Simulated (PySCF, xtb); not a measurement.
Ga(H)(Cl)2(SH2) (Cl2GaH3S), SMILES S.[Cl][GaH][Cl] (of its parts, which are bonded in the computed structure), neutral, multiplicity 1.

Harmonic wavenumbers (cm⁻¹) from GFN2-xTB run with xtb 6.7.1 at its own minimum, in rising order: 65, 96, 103, 118, 160, 342, 349, 370, 390, 495, 521, 1115, 1693, 2388, 2400.

Question: What does PBE-D3(BJ)/def2-SVP (PySCF) give at its own minimum? (Estimate from the structure and the level; the computed values follow.)

Answer: 82, 115, 129, 140, 176, 361, 379, 407, 449, 528, 589, 1139, 1974, 2584, 2605. Paired by order, the mean absolute difference is 70 cm⁻¹ and the zero-point energies are 15.2 and 16.7 kcal/mol.
